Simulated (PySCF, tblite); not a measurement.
Isomers of C6H9N2 (doublet state), one GFN2-xTB conformer each. Single-point energies are computed at B3LYP/pcH-1 (PySCF, gas phase, no added dispersion term), electronic only. GFN2-xTB treats the open shell by occupation alone, and not every SCF solution was tested for stability.

Problem. Rank them by B3LYP/pcH-1 energy, lowest first (kcal/mol).
A. `C1C[C](N)C=C(C=1)N` [radical]
B. `[H]/[N:8]=[CH:7]\[C@H:4]([CH2:3][CH:2][CH3:1])[C:5]#[N:6]` (doublet state) with C1–C2–C3–C4 -90°, C2–C3–C4–C5 -173°, C3–C4–C7–N8 -117°
C. `[H]/N=C1\C[C@@H]2[CH]N[C@H]1C2` [radical]
D. `[H]/[N:6]=[C:5](/[C:3](=[CH:2]\[CH2:1])[CH3:4])[N:7]=[CH2:8]` (doublet state) with H–C1–C2–C3 180° and 0°, C2–C3–C5–N6 7°, C3–C5–N7–C8 120°

Solution. A (0.0), C (27.9), D (28.9), B (32.3).

Neighbours under 5.0 kcal/mol apart ([H]/N=C1\C[C@@H]2[CH]N[C@H]1C2 and [H]/N=C(N=C)/C(C)=C\[CH2]; [H]/N=C(N=C)/C(C)=C\[CH2] and [H]/N=C\[C@@H](C#N)C[CH]C) can change places with a better method, another conformer or zero-point energy. GFN2-xTB itself gives, in the same order: 0.0, 7.7, 33.6, 49.9. Both levels put the same isomer lowest; measured from each level's own lowest isomer, the values differ by up to 20.2 kcal/mol ([H]/N=C1\C[C@@H]2[CH]N[C@H]1C2: 7.7 against 27.9).

Problem. What happens when harmonic zero-point energies from GFN2-xTB frequencies are added?

Solution. 
```
                        SMILES  ZPE (kcal/mol)  electronic (kcal/mol)  with ZPE (kcal/mol)
              N[C]1C=C(N)C=CC1            86.9                    0.0                  0.0
[H]/N=C1\C[C@@H]2[CH]N[C@H]1C2            88.6                   27.9                 29.6
     [H]/N=C(N=C)/C(C)=C\[CH2]            84.2                   28.9                 26.1
     [H]/N=C\[C@@H](C#N)C[CH]C            84.7                   32.3                 30.1
```

The zero-point energies span 4.4 kcal/mol. The lowest isomer stays, but the order above it changes.

Wall time of the runs with 17 atoms in the input: PySCF (4 runs), 64 s to 2 min each. They ran on one thread of various Arm Neoverse processors. The times give a sense of scale. The hosts were shared, so the times are rough.
